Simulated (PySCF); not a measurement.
# One change to the structure, seen by NMR

Starting compound: `C[C@@H]1CC[C@H]2[SiH2]O[SiH2][C@@H]12`, C₆H₁₄OSi₂.

$^{1}$H NMR (500 MHz, computed): δ 5.30 (m, 1H), 5.24 (m, 1H), 5.04 (m, 1H), 5.01 (m, 1H), 2.03 (m, 1H), 2.02 (m, 1H), 1.99 (m, 1H), 1.81 (m, 1H), 1.52 (m, 1H), 1.44 (m, 1H), 1.21 (m, 1H), 1.11 (d, 3H). $^{13}$C{$^{1}$H} NMR (computed): δ 44.6 (CH2), 44.3 (CH), 39.7 (CH), 36.0 (CH2), 32.6 (CH), 23.2 (CH3).

Calculated, not measured (PySCF 2.14): σ from GIAO-PBE0/pcSseg-1, structure optimised with GFN2-xTB. No solvent model, non-relativistic Hamiltonian, fast rotation and ring inversion assumed for equivalent nuclei, one conformer.

δ = σ(ref) − σ, references computed at the same level: $^{1}$H and $^{13}$C vs TMS. Where no couplings were computed, multiplicities follow the n + 1 count of equivalent neighbours, and m marks all less simple cases (inequivalent or close neighbours, rings, F or P nearby). Shifts are as computed. Against solution values, carbons near 30 ppm lie about +3 ppm off and those near 130 ppm about +5 ppm. Of 1211 compounds with measured shifts, 218 miss one by over three times the rms of a fit or turn the order of signals round; such compounds aren't used in these exercises.

Task: What are the spectra after this edit: C-C bond made double, giving `CC1=CC[C@@H]2[SiH2]O[SiH2][C@H]12`?

Result: $^{1}$H NMR (500 MHz, computed): δ 5.39 (m, 1H), 5.29 (m, 1H), 5.27 (m, 1H), 5.06 (m, 1H), 4.88 (m, 1H), 2.74 (m, 1H), 2.63 (m, 1H), 2.60 (m, 1H), 2.40 (m, 1H), 1.84 (s, 3H). $^{13}$C{$^{1}$H} NMR (computed): δ 148.9 (C), 128.0 (CH), 47.8 (CH), 41.8 (CH2), 32.3 (CH), 20.3 (CH3).

Task: What are the spectra after this edit: C replaced by Si, giving `C[C@@H]1[SiH2]C[C@H]2[SiH2]O[SiH2][C@@H]12`?

Result: $^{1}$H NMR (500 MHz, computed): δ 5.23 (m, 1H), 5.11 (m, 1H), 5.00 (m, 1H), 4.84 (m, 1H), 4.43 (m, 1H), 4.05 (m, 1H), 2.25 (m, 1H), 1.38 (m, 1H), 1.27 (m, 3H), 1.17 (m, 1H), 1.14 (m, 1H), 1.05 (m, 1H). $^{13}$C{$^{1}$H} NMR (computed): δ 44.1 (CH), 34.0 (CH), 23.3 (CH), 20.0 (CH3), 9.6 (CH2).

Task: What are the spectra after this edit: C-C bond made double, giving `CC1=C2[SiH2]O[SiH2][C@H]2CC1`?

Result: $^{1}$H NMR (500 MHz, computed): δ 5.45 (m, 1H), 5.34 (m, 1H), 5.27 (m, 1H), 4.86 (m, 1H), 2.84 (m, 1H), 2.83 (m, 1H), 2.45 (m, 1H), 2.04 (m, 1H), 2.00 (s, 3H), 1.81 (m, 1H). $^{13}$C{$^{1}$H} NMR (computed): δ 161.9 (C), 143.8 (C), 48.0 (CH2), 44.5 (CH), 32.0 (CH2), 22.0 (CH3).

Task: What are the spectra after this edit: terminal C group replaced by H, giving `C1C[C@@H]2[SiH2]O[SiH2][C@@H]2C1`?

Result: $^{1}$H NMR (500 MHz, computed): δ 5.24 (m, 2H), 4.87 (m, 2H), 2.00 (m, 2H), 1.82 (m, 2H), 1.81 (m, 1H), 1.77 (m, 2H), 1.15 (m, 1H). $^{13}$C{$^{1}$H} NMR (computed): δ 32.8 (CH2), 30.9 (CH2), 27.7 (CH).

Task: What are the spectra after this edit: CH2 replaced by C=O, giving `C[C@@H]1C(=O)C[C@H]2[SiH2]O[SiH2][C@@H]12`?

Result: $^{1}$H NMR (500 MHz, computed): δ 5.24 (m, 1H), 5.12 (m, 1H), 5.12 (m, 1H), 4.90 (m, 1H), 2.59 (m, 1H), 2.34 (m, 1H), 2.09 (m, 1H), 1.70 (m, 1H), 1.41 (m, 1H), 1.20 (d, 3H). $^{13}$C{$^{1}$H} NMR (computed): δ 225.8 (C), 48.3 (CH), 40.4 (CH2), 37.9 (CH), 25.4 (CH), 18.2 (CH3).

Cost: 6 timed runs behind this (PBE0/pcSseg-1 NMR shielding; inputs of 20 to 23 atoms) needed 65 s to 3.4 min of wall time each (median 2.8 min), on one thread of various Arm Neoverse and Intel Xeon processors. The hosts were shared with other jobs.
